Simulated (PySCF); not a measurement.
Vertical ionisation of several complexes

Computed with PySCF 2.14.0, PBE, def2-SVP on the ligands and scalar-relativistic core potentials on the metal (def2; Stuttgart 1997 for actinides; CRENBL for Ra), no spin-orbit coupling, vacuum. One electron is taken off at the relaxed geometry; the lower of the one or two spin states computed is given. Charges are Mulliken's.

The compounds:

```tsv
compound	state	point group	M–first ligand (Å)
[Bi(CCH)]2+	singlet	C∞v	2.091
[Ra(H2O)2]2+	singlet	D2d	2.740
[Hg(H2S)2]2+	singlet	C2	2.503
[Pb(NH2)2]2+	singlet	C2	2.206
[ReO(OH)3]2+	singlet	C3v	1.666
```

**Question.** Order them by vertical ionisation energy, lowest first.
A. [ReO(OH)3]2+
B. [Hg(H2S)2]2+
C. [Bi(CCH)]2+
D. [Pb(NH2)2]2+
E. [Ra(H2O)2]2+

**Answer.** B (21.23 eV), D (21.34 eV), E (21.88 eV), C (22.55 eV), A (24.22 eV).

**Question.** What are the other results?

**Answer.** 
```csv
compound,ionisation energy (eV),−ε(HOMO) (eV),state after,change of charge on M (e),spin on M after (e)
[Bi(CCH)]2+,22.55,19.26,doublet,0.50,-0.01
[Ra(H2O)2]2+,21.88,16.39,doublet,0.09,0.00
[Hg(H2S)2]2+,21.23,18.35,doublet,0.17,-0.05
[Pb(NH2)2]2+,21.34,18.39,doublet,0.32,-0.21
[ReO(OH)3]2+,24.22,20.82,doublet,0.15,-0.13
```

One start shape was tried for each compound. Distances are means of the shortest metal–ligand contacts. Open shells may have lower solutions than those found. Unstable modes were found for [Ra(H2O)2]2+, [Hg(H2S)2]2+.

Run times: 15 timed runs behind this (inputs of 4 to 8 atoms) needed 1 s to 2.2 min of wall time each (median 7.5 s), on 2 threads of Arm Neoverse V1 or Arm Neoverse V2. The hosts were shared with other jobs.
